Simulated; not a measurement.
Single points on C₅H₁₁CoP₂⁺, that is CoCp(PH3)2 with one electron fewer.

```yaml
crystal:
  periodic: [false, false, false]
  atoms:
    - {symbol: Co, position_ang: [0.000789, 0.013470, -0.135763]}
    - {symbol: C, position_ang: [-1.172473, 0.248294, 1.515712]}
    - {symbol: C, position_ang: [-0.111742, 1.194931, 1.590782]}
    - {symbol: C, position_ang: [1.095936, 0.452221, 1.534184]}
    - {symbol: C, position_ang: [0.780866, -0.955134, 1.522296]}
    - {symbol: C, position_ang: [-0.620996, -1.081466, 1.519957]}
    - {symbol: H, position_ang: [-2.236470, 0.487252, 1.525246]}
    - {symbol: H, position_ang: [-0.209002, 2.276960, 1.654387]}
    - {symbol: H, position_ang: [2.102114, 0.871535, 1.557446]}
    - {symbol: H, position_ang: [1.504546, -1.769125, 1.516946]}
    - {symbol: H, position_ang: [-1.189650, -2.010097, 1.512550]}
    - {symbol: P, position_ang: [1.551709, 0.073488, -1.537980]}
    - {symbol: H, position_ang: [2.732506, -0.708948, -1.343605]}
    - {symbol: H, position_ang: [2.265259, 1.278364, -1.848662]}
    - {symbol: H, position_ang: [1.339580, -0.299887, -2.899632]}
    - {symbol: P, position_ang: [-1.539381, -0.008213, -1.549420]}
    - {symbol: H, position_ang: [-1.296243, -0.339656, -2.917043]}
    - {symbol: H, position_ang: [-2.333073, 1.150409, -1.840325]}
    - {symbol: H, position_ang: [-2.664305, -0.874408, -1.377077]}
basis:
  gaussian: {orbitals: def2-TZVP, initial_orbitals: start.molden}
total_charge: 1
magnetization: {spin_polarized: true, initial_magnetization: 1}
hamiltonian: {xc: r2scan, dispersion: d4}
scf: {omitted_lower_state_checks: [starts]}
output: {orbitals: {seedname: orbitals}}
```

The file start.molden holds the orbitals of an earlier run on this structure, at another level or in another basis.

```sh
$ dft run in.yaml --threads 4 --pin off --events-out ev --progress --plain --max-ram 4787MiB
```

It prints (some lines left out):

```
Functional definition: r2SCAN
2378 factors; their error is unknown
mean field evaluation 1: about -61561.8212 eV, gradient 6.9e0 eV
mean field evaluation 2: about -61562.0001 eV, gradient 3.0e-1 eV
mean field evaluation 4: about -61561.9560 eV, gradient 2.3e-2 eV
mean field evaluation 8: about -61561.9559 eV, gradient 2.0e-5 eV
mean field -61561.95594836 eV, -2262.3601529099 hartree, gradient 2.0e-5 eV, S^2 0.763375; 0 other end points of the search recorded, 0 dependent functions left out
reference -61561.95596736 eV, -2262.3601536081 hartree; 49, 48 occupied and 291, 292 virtual orbitals, 2378 factors
Total energy: -61562.11286416 eV, -2262.3659194590 hartree
Checks for a lower state left out: starts
```

It took 41 s on 4 threads of Arm Neoverse V1 on a shared host, peak host memory 1 GiB.

The first input with `hamiltonian: {xc: pbe, dispersion: d4}` (abridged; 17 s):

```
Functional definition: PBE
mean field -61544.96022970 eV, -2261.7355717690 hartree, gradient 1.6e-5 eV, S^2 0.754811
Total energy: -61545.57140860 eV, -2261.7580321794 hartree
Checks for a lower state left out: starts
```

First input, but with `gaussian: {orbitals: def2-TZVP}`, `hamiltonian: {xc: pbe0, dispersion: d4}` (abridged; 64 s):

```
Functional definition: PBE0
the host lacks memory for fits, so the integrals are decomposed
mean field evaluation 16: about -61546.2755 eV, gradient 8.4e-2 eV
mean field evaluation 32: about -61546.2770 eV, gradient 1.4e-3 eV
mean field -61546.27698793 eV, -2261.7839617414 hartree, gradient 1.1e-5 eV, S^2 0.769357
Total energy: -61546.80344106 eV, -2261.8033085374 hartree
Checks for a lower state left out: starts
```

Geometry: PBE0-D4/def2-SVP, that of the neutral singlet.
